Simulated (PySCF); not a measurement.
# Dipole response of U⁵¹⁺ (uranium, charge +51)

[Kr] 4d5, high-spin 6S determinant. Computed with PySCF 2.14 in an uncontracted even-tempered set (18 s from 6.6 bohr⁻², ratio 2.5; 14 p from 8.6 bohr⁻², ratio 2.5; 8 d from 8.6 bohr⁻², ratio 2.5; 4 f from 39 bohr⁻², ratio 2.7; 3 g from 58 bohr⁻², ratio 2.7), with the spin-free X2C one-electron Hamiltonian (Gaussian nucleus). Coupled (time-dependent) response in atomic units; α is the mean over directions.

```json
{"method": "UHF", "mean α (bohr³)": "0.01223", "C₆ (like pair)": "0.002392", "S(−4)": "4.517e-05"}
```

S(−4) is the Cauchy moment in α(ω) = α(0) + S(−4) ω² + …

α(iu) at UHF:

| u (hartree) | α(iu) (bohr³) |
| --- | --- |
| 0 | 0.01223 |
| 2.00 | 0.01206 |
| 4.00 | 0.01156 |
| 8.00 | 0.01003 |
| 12.0 | 0.008393 |
| 16.0 | 0.007003 |
| 20.0 | 0.005912 |
| 30.0 | 0.004147 |
| 40.0 | 0.003153 |
| 60.0 | 0.002108 |
| 100 | 0.001241 |

A single London oscillator, α(iu) = α/(1 + u²/ω²), gives C₆ = (3/4) ω α². Matching the computed C₆ needs ω = 4 × 0.002392 / (3 × 0.01223²) = 21.3 hartree.

For an ion, C₆ is the dispersion term alone; charge-induced terms of lower order in 1/R come first.

Spin-orbit coupling, which splits the p, d and f shells strongly at this Z, is absent. Spin-orbit coupling is strong in this species (close to jj coupling), so the high-spin LS determinant is a model state, not a physical level.
